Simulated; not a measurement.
Input:

Input:
```yaml
crystal:
  periodic: [false, false, false]
  atoms:
    - {symbol: C, position_ang: [-0.00000000, -0.00000000, -1.56301822]}
    - {symbol: Br, position_ang: [0.00000000, 0.00000000, 0.26794598]}
basis:
  gaussian:
    orbitals: def2-TZVPD
hamiltonian:
  xc: {name: SVWN5}
total_charge: -1
magnetization: {spin_polarized: true, initial_magnetization: 2}
```

Problem. What final total energy does it print?

Solution. -2608.24242 Eh (SVWN5/def2-TZVPD). The basis has 94 functions.

This state (charge -1, triplet) is run at the relaxed geometry of the species with charge 0 and multiplicity 2.
